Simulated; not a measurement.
Consider the formal exchange of groups at a C–Si bond: `C[SiH2]C(=N)N` + `FC(S)S` → `CC(F)(S)S` + `N=C(N)[SiH3]`.

Program: an electronic-structure code. Geometries: PBE0-D4/def2-TZVP. ΔE: electronic, gas phase. CCSD(T)/CBS is the MP2 limit (def2-TZVPP, def2-QZVPP) plus CCSD(T) − MP2 in def2-TZVPP, frozen cores. Functionals use def2-TZVPP. Each species was taken in one conformer, which may not be the lowest.

Question: Is it downhill or uphill in electronic energy at CCSD(T)/CBS, and by how much? (An estimate is asked.)

Answer: The calculation gave: Uphill: ΔE = +6.4 kcal/mol.

Question: What do these levels give: r2SCAN-D4, PBE0-D4, ωB97M-V, PBE, SCS-MP2/def2-TZVPP, HF/CBS(def2)? (Best estimate.)

Answer: Computed: r2SCAN-D4 7.2, PBE0-D4 7.5, ωB97M-V 7.1, PBE 7.8, SCS-MP2/def2-TZVPP 6.0, HF/CBS(def2) 7.6 kcal/mol.

Largest T1 diagnostic among the species: 0.014.

In def2-TZVPP, CCSD(T) changes the Hartree–Fock value by −1.2 kcal/mol (the triples alone add −0.4 kcal/mol) and MP2 changes it by −1.4 kcal/mol. The D4 term adds −0.8 kcal/mol with B3LYP and −0.4 kcal/mol with PBE0; it sums over pairs of atoms, weighted by their polarisabilities, and B3LYP, whose exchange is more repulsive, gets the larger term.

B3LYP here is the variant with VWN-RPA as its local correlation; programs differ in this.

Wall times of runs on species here (7 to 13 atoms): PBE0-D4/def2-TZVPP single point (4 runs), 3.1 to 6 s each on 2 to 4 threads; PBE0-D4/def2-TZVP vibrational analysis (2 runs), 1.7 to 4.4 min each on 2 threads. They ran on various Arm Neoverse and Intel Xeon processors. The hosts were shared with other jobs. The program was a development build.
